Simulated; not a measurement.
Input (B3LYP-D3(BJ)/def2-TZVP):

Input:
```yaml
crystal:
  periodic: [false, false, false]
  atoms:
    - {symbol: C, position_ang: [-1.23573350, 0.42700520, -0.08709983]}
    - {symbol: C, position_ang: [-0.00367094, -0.48851625, -0.11034713]}
    - {symbol: O, position_ang: [1.01931819, 0.01004645, -0.88031869]}
    - {symbol: C, position_ang: [2.37151766, 0.32302139, -0.16075869]}
    - {symbol: O, position_ang: [2.31709566, 0.05155472, 1.04088785]}
    - {symbol: H, position_ang: [-1.62968643, 0.55275364, -1.09564977]}
    - {symbol: H, position_ang: [-2.01557055, 0.00396990, 0.54927548]}
    - {symbol: H, position_ang: [-0.95541072, 1.40620101, 0.29603448]}
    - {symbol: H, position_ang: [0.37510077, -0.60953151, 0.92835681]}
    - {symbol: H, position_ang: [-0.31108484, -1.49140451, -0.47704558]}
basis:
  gaussian:
    orbitals: def2-TZVP
hamiltonian:
  xc: b3lyp
  dispersion: d3bj
total_charge: -1
relax: {f_tol: 0.002, max_steps: 150}
```

End of the output:

```
the calculation of the forces begins
reference -7289.25331859 eV, -267.8751186249 hartree; 20, 20 occupied and 165, 165 virtual orbitals, 1062 factors
relax step  16: F+E_penalty+E_count = -7289.53652111 eV  Δ(F+E_penalty+E_count) = -7.631e-6 eV  max|allowed force component| = 2.076e-3 eV/Å  Δτ_max = 0.0023 Å  (35 SCF iters, accepted)
these checks for a lower state are left out or cut short: starts, cluster_reference, orbital_swaps, neighbouring_geometries, increment
integrals: 0.08 GiB planned
1062 factors; their error is unknown
mean field: 0.83 GiB planned
mean field evaluation 128: about -7289.2531 eV, gradient 2.2e-4 eV
mean field -7289.25307801 eV, -267.8751097835 hartree, gradient 1.8e-5 eV, S^2 0.000000; 0 other end points of the search recorded, 0 dependent functions left out
the calculation of the forces begins
reference -7289.25333749 eV, -267.8751193194 hartree; 20, 20 occupied and 165, 165 virtual orbitals, 1062 factors
relax step  17: F+E_penalty+E_count = -7289.53652244 eV  Δ(F+E_penalty+E_count) = -1.337e-6 eV  max|allowed force component| = 1.224e-3 eV/Å  Δτ_max = 0.0011 Å  (35 SCF iters, accepted)
integrals: 0.08 GiB planned
1062 factors; their error is unknown
mean field: 0.83 GiB planned
mean field -7289.25307801 eV, -267.8751097835 hartree, gradient 1.8e-5 eV, S^2 0.000000; 1 other end points of the search recorded, 0 dependent functions left out
the calculation of the forces begins
reference -7289.25333749 eV, -267.8751193194 hartree; 20, 20 occupied and 165, 165 virtual orbitals, 1062 factors
Total energy: -7289.53678193 eV, -267.8855357104 hartree
Atom 0 at    -1.249311     0.420507    -0.084460 Å, force    -0.001199     0.000428     0.000225 eV/Å
Atom 1 at    -0.040780    -0.534494    -0.166351 Å, force     0.000825     0.000516    -0.000426 eV/Å
Atom 2 at     0.938415    -0.079376    -0.991739 Å, force     0.001112     0.000233    -0.000892 eV/Å
Atom 3 at     2.587730     0.403999    -0.039609 Å, force    -0.001224    -0.000752     0.000846 eV/Å
Atom 4 at     2.440196     0.187221     1.095515 Å, force     0.000741     0.000339    -0.000775 eV/Å
Atom 5 at    -1.672106     0.578531    -1.081712 Å, force     0.000092    -0.000011     0.000239 eV/Å
Atom 6 at    -2.039597     0.032731     0.575054 Å, force     0.000014     0.000145    -0.000214 eV/Å
Atom 7 at    -0.922943     1.392631     0.296295 Å, force    -0.000169    -0.000453    -0.000064 eV/Å
Atom 8 at     0.324611    -0.682740     0.877102 Å, force    -0.000218    -0.000450     0.000717 eV/Å
Atom 9 at    -0.434340    -1.533910    -0.476759 Å, force     0.000026     0.000004     0.000345 eV/Å
Dipole moment:    -0.600056    -0.047372     0.349137 e Å
```
